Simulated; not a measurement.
input.yaml

```yaml
crystal:
  periodic: [false, false, false]
  atoms:
    - { symbol: B, position_ang: [-0.04505, -0.5991, -0.557654] }
    - { symbol: C, position_ang: [-0.063355, -0.188202, 2.234314] }
    - { symbol: H, position_ang: [-1.054628, -0.067609, 2.715134] }
    - { symbol: H, position_ang: [0.713188, -0.234614, 3.023453] }
    - { symbol: H, position_ang: [0.141598, 0.6801, 1.590685] }
    - { symbol: Cl, position_ang: [1.466998, 0.306232, -0.868309] }
    - { symbol: "N", position_ang: [-1.295033, 0.012306, -0.74528] }
    - { symbol: H, position_ang: [-2.17727, -0.479076, -0.612933] }
    - { symbol: H, position_ang: [-1.379127, 0.999837, -0.973687] }
    - { symbol: F, position_ang: [0.043249, -1.91035, -0.309011] }
    - { symbol: H, position_ang: [-0.04117, -1.136923, 1.668389] }
basis:
  gaussian: { orbitals: def2-SVP }
hamiltonian:
  xc: revpbe
relax:
  f_tol: 0.03
  max_steps: 50
```

Run as:

```bash
$ dft run input.yaml --threads 2 --pin off --max-ram 3072MiB --backend cpu --events-out ev --progress --plain --runs-dir out
```

Hardware: 2 threads of Arm Neoverse V1, with other jobs on the host.

Q: Roughly how long does this run take, and how much memory?

A: 47 s, with a peak of 0.18 GiB, for 22 ionic steps.
